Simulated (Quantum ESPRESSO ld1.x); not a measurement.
ld1.x (Quantum ESPRESSO 7.5) input

```
 &input
    zed=17.0,
    iswitch=1,
    rel=1,
    dft='SLA-NOC-B88-NOGC',
    config='[He] 2s2 2p5.5 3s2 3p5 4p0.5 4s0 3d0 5p0 4f0',
    verbosity='high',
    prefix='ld1',
    max_out_wfc=37,
    file_charge='ld1.rho',
 /
```

Command: `OMP_NUM_THREADS=1 ld1.x < ld1.in > ld1.out`

Output:

```
     Program LD1 v.7.5 starts

     --------------------------- All-electron run ----------------------------

     scalar relativistic calculation

     atomic number is 17.00
     dft =SLA-NOC-B88-NOGC   lsd =0 sic =0 latt =0  beta=0.20 tr2=1.0E-14
     Exchange-correlation= SLA-NOC-B88-NOGC
                           (   1   0   1   0   0   0   0)
     mesh =1931 r(mesh) = 100.16178 a.u. xmin = -8.00 dx = 0.00800
     1 Ry =  13.60569312 eV, c = 137.03599908

     n l     nl                  e(Ry)          e(Ha)          e(eV)
     1 0     1S 1( 2.00)    -203.988504299    -101.994252149  -2775.4049901
     2 0     2S 1( 2.00)     -19.645560688      -9.822780344   -267.2914699
     2 1     2P 1( 5.50)     -15.248172587      -7.624086293   -207.4619569
     3 0     3S 1( 2.00)      -1.830916181      -0.915458091    -24.9108837
     3 1     3P 1( 5.00)      -0.898408350      -0.449204175    -12.2234683
     4 1     4P 1( 0.50)      -0.042119535      -0.021059767     -0.5730655
     4 0     4S 1( 0.00)      -0.108485451      -0.054242725     -1.4760197
     3 2     3D 1( 0.00)      -0.005582836      -0.002791418     -0.0759584
     5 1     5P 1( 0.00)      -0.003500651      -0.001750325     -0.0476288
     4 3     4F 1( 0.00)       0.000000000       0.000000000      0.0000000

     final scf error:  8.1E-15 reached in  37 iterations

     Etot =    -914.561243 Ry,    -457.280622 Ha,  -12443.239615 eV

     Ekin =     919.837317 Ry,     459.918659 Ha,   12515.024264 eV
     Encl =   -2171.433573 Ry,   -1085.716786 Ha,  -29543.858828 eV
     Eh   =     390.881142 Ry,     195.440571 Ha,    5318.208862 eV
     Exc  =     -53.846129 Ry,     -26.923065 Ha,    -732.613913 eV

     normalization and overlap integrals

     s(1S/1S) =  1.000000  <r> =   0.0909  <r2> =    0.0111  r(max) =   0.0593
     s(1S/2S) = -0.001239
     s(1S/3S) = -0.000406
     s(1S/4S) = -0.000084
     s(2S/2S) =  1.000000  <r> =   0.4399  <r2> =    0.2297  r(max) =   0.3587
     s(2S/3S) = -0.000215
     s(2S/4S) = -0.000044
     s(2P/2P) =  1.000000  <r> =   0.4005  <r2> =    0.1994  r(max) =   0.2984
     s(2P/3P) = -0.000157
     s(2P/4P) = -0.000020
     s(2P/5P) = -0.000009
     s(3S/3S) =  1.000000  <r> =   1.4739  <r2> =    2.5229  r(max) =   1.2396
     s(3S/4S) = -0.000022
     s(3P/3P) =  1.000000  <r> =   1.7107  <r2> =    3.5025  r(max) =   1.3536
     s(3P/4P) = -0.000010
     s(3P/5P) = -0.000005
     s(4P/4P) =  1.000000  <r> =  10.0504  <r2> =  117.9697  r(max) =   8.2547
     s(4P/5P) =  0.000006
     s(4S/4S) =  1.000000  <r> =   6.3923  <r2> =   48.0858  r(max) =   4.9076
     s(3D/3D) =  1.000000  <r> =  18.5439  <r2> =  406.9221  r(max) =  15.0411
     s(5P/5P) =  1.000002  <r> =  26.9278  <r2> =  830.8425  r(max) =  25.0980
     s(4F/4F) =  0.000000  <r> =   0.0000  <r2> =    0.0000  r(max) = 100.1618

     ------------------------ End of All-electron run ------------------------
```

Run on one thread of a shared host, so times are rough (Intel(R) Xeon(R) Processor @ 2.60GHz): 0.67 s of CPU time, 0.69 s wall, 37 iterations on 1931 mesh points.
